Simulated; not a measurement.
The gradient vanishes at this geometry of CH4OSi.

```xyz
7

C      0.7944     0.6108    -0.3911
Si    -0.9364    -0.0811     0.0998
O      1.7845    -0.1504     0.0303
H     -1.0772    -1.3612     0.8796
H     -1.5623     1.0442     0.8644
H     -1.6508    -0.2095    -1.2100
H      2.6364     0.2564    -0.2508
```
Charge 0, spin multiplicity 1.

### Question
A frequency calculation with PBE/def2-TZVP, restricted follows. What does it show?

### Answer
Minimum. Modes (cm⁻¹): 123, 237, 476, 514, 643, 815 (the lowest ones). Another start of this set ends 3.73 eV lower at this level (C[SiH]=O; Cs).
